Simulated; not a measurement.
Harmonic frequencies (cm⁻¹) at PBE0-D4/def2-TZVP from the program: 125, 198, 370, 445, 655, 690, 761, 904, 924, 1168, 1317, 1847, 2602, 2721, 2946.

Each molecule was computed in one conformer, which needn't be the lowest.

(1) Which molecule is it?
A. `[InH2][BH][TeH]`
B. `[SeH]C1BO1`
C. `B[Se]C=O`
D. `BC(O)=[Se]`

Answers

(1) C.

Wall times of runs on species here: PBE0-D4/def2-TZVP vibrational analysis (4 runs), 1.8 to 2.1 min each. They ran on 2 threads of Arm Neoverse V1 or Arm Neoverse V2. Shared hosts; development build.
